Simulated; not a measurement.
Results of a calculation; reference values are marked as such.
Correlation energies from several functionals, in hartree. Species: Yb+ [Xe] 4f14 6s1; Pa58+ [Ar] 3d10 4s2 4p3; Ag [Kr] 4d10 5s1; Mc [Rn] 5f14 6d10 7s2 7p3; Ac2+ [Rn] 7s1. Level of theory: non-relativistic Kohn-Sham, exchange-only PBE, spin-polarised, spherical densities, point nucleus (a radial shooting solver on a logarithmic mesh with Libxc functionals). Every spin shell is full or empty, so the densities are truly spherical. Functionals are evaluated on that one density, not self-consistently.

| functional | Yb+ | Pa58+ | Ag | Mc | Ac2+ |
|---|---|---|---|---|---|
| PW92 | -7.0688 | -4.2791 | -4.4384 | -12.514 | -9.2106 |
| VWN5 | -7.0986 | -4.2922 | -4.4580 | -12.562 | -9.2470 |
| PZ | -7.0719 | -4.2864 | -4.4359 | -12.532 | -9.2217 |
| Wigner | -3.7059 | -1.7707 | -2.4902 | -6.1763 | -4.6886 |
| Chachiyo | -6.9878 | -4.2466 | -4.3782 | -12.392 | -9.1145 |
| PBE | -4.1020 | -1.9048 | -2.4693 | -7.6146 | -5.4361 |
| PBEsol | -4.6053 | -2.2067 | -2.7970 | -8.4569 | -6.0799 |
| LYP | -3.7073 | -1.8750 | -2.3630 | -6.3883 | -4.7562 |
| AM05 | -6.6409 | -3.9828 | -4.1298 | -11.882 | -8.6935 |
| TPSS | -4.1001 | -1.9087 | -2.4703 | -7.6067 | -5.4318 |
| revTPSS | -4.1369 | -1.9211 | -2.5013 | -7.6595 | -5.4757 |

Timing: 5 timed runs behind this took 0.22 to 0.56 s of wall time each (median 0.44 s), on one thread (processor not recorded).
